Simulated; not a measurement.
Consider the formal exchange of groups at the Sb–O bond: `CC[O][SbH][CH3]` + `C#CCS` → `[CH3][SbH][CH2]S` + `C#COCC`.

Calculated with an electronic-structure code (gas phase, PBE0-D4/def2-TZVP geometries, no zero-point term in ΔE). CCSD(T)/CBS is the MP2 limit (def2-TZVPP, def2-QZVPP) plus CCSD(T) − MP2 in def2-TZVPP, frozen cores. Functionals use def2-TZVPP. B3LYP here is the variant with VWN-RPA as its local correlation; programs differ in this. def2 core potentials past Kr. For Sb outer-core shells are correlated without core-valence functions, which leaves a few kJ/mol of doubt a bond. Each species was taken in one conformer, which may not be the lowest.

CCSD(T)/CBS gives +81.3 kJ/mol.

Question: Another level gave +66.5 kJ/mol. Which?
A. r2SCAN/def2-TZVPP
B. SCS-MP2/def2-TZVPP
C. PBE0-D4/def2-TZVPP
D. B3LYP/def2-TZVPP

Answer: C. PBE0-D4 66.5, B3LYP 77.2, SCS-MP2/def2-TZVPP 82.0, r2SCAN 71.6 kJ/mol.

Largest T1 diagnostic among the species: 0.013.

In def2-TZVPP, CCSD(T) changes the Hartree–Fock value by −7.0 kJ/mol (the triples alone add −1.9 kJ/mol) and MP2 changes it by −7.6 kJ/mol.

CCSD(T)/CBS has its own doubt, a few kJ/mol and more with outer-core shells, so smaller differences from it don't rank the levels.

Wall times of runs on species here (8 to 14 atoms): PBE0-D4/def2-TZVPP single point (4 runs), 1.4 to 5 s each on 2 to 4 threads, plus one NVIDIA H100 GPU for one of the runs; PBE0-D4/def2-TZVP vibrational analysis, 2.6 min on 2 threads. They ran on various AMD EPYC, Arm Neoverse and Intel Xeon processors. The hosts and some GPUs were shared with other jobs. The program was a development build.
